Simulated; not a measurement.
Calculated with an electronic-structure code (gas phase, PBE0-D4/def2-TZVP geometries, no zero-point term in ΔE). CCSD(T)/CBS adds triple-zeta CCSD(T) − MP2 to the extrapolated MP2 energy (def2 sets, frozen cores). DFT in def2-TZVPP. B3LYP here is the variant with VWN-RPA as its local correlation; programs differ in this. For Br outer-core shells are correlated without core-valence functions, which leaves a few kJ/mol of doubt a bond. Scalar relativity is left out up to krypton. One conformer a species, not always the lowest.

Reaction (ligand exchange at the Si–N bond): `C=C(Br)N[SiH3]` + `NCS` → `NCS[SiH3]` + `C=C(N)Br`

| level | ΔE (kJ/mol) |
| --- | --- |
| PBE0-D4 | -12.2 |
| B3LYP-D4 | -3.7 |
| ωB97M-V | -4.6 |
| B2PLYP | -3.8 |
| r2SCAN | -11.0 |
| PBE0 | -13.3 |
| HF/def2-TZVPP | 0.0 |
| MP2/def2-QZVPP | -3.1 |

**Question.** What does CCSD(T)/CBS give? (An estimate is asked.)

**Answer.** Computed: -3.6 kJ/mol. The listed levels differ from it by -8.6, -0.1, -1.0, -0.2, -7.4, -9.7, 3.6, 0.5 kJ/mol.

Largest T1 diagnostic among the species: 0.011.

CCSD(T)/CBS has its own doubt, a few kJ/mol and more with outer-core shells, so smaller differences from it don't rank the levels.

Wall times of runs on species here (8 to 11 atoms): PBE0-D4/def2-TZVPP single point (4 runs), 1.8 to 4.9 s each; PBE0-D4/def2-TZVP vibrational analysis (3 runs), 53 s to 2.6 min each. They ran on 2 to 4 threads of various Arm Neoverse and Intel Xeon processors. The hosts were shared, and the program was a development build.
